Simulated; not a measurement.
Z-matrix (Å, degrees):
```
Si
C 1 1.886
Si 1 2.562 2 47.2
N 1 1.730 2 89.4 3 2.4
H 1 1.490 2 114.5 3 -115.3
H 1 1.490 2 115.2 3 119.5
Si 2 1.859 1 115.8 3 -116.6
H 2 1.092 1 113.7 3 114.0
H 3 1.490 1 128.1 2 90.7
H 3 1.490 1 124.5 2 -92.8
H 4 1.004 1 132.2 2 176.9
H 7 1.489 2 111.5 1 168.7
H 7 1.488 2 109.4 1 49.0
H 7 1.489 2 111.5 1 -70.7
```

Charge 0, multiplicity 1.

(1) List the PBE0/def2-TZVPP orbital energies in eV. (Best estimate.)

Answers

(1) Computed: Occupied: -1802.88, -1802.88, -1802.36, -390.86, -277.84, -145.13, -145.13, -144.70, -99.81, -99.81, -99.79, -99.79, -99.77, -99.77, -99.35, -99.35, -99.35, -23.80, -19.62, -15.44, -14.80, -14.25, -12.37, -11.54, -10.50, -10.15, -9.79, -9.45, -9.33, -8.90, -8.12, -7.54. Lowest empty: -0.44, 0.57, 1.35, 1.36, 1.42, 1.48, 1.65, 1.82.
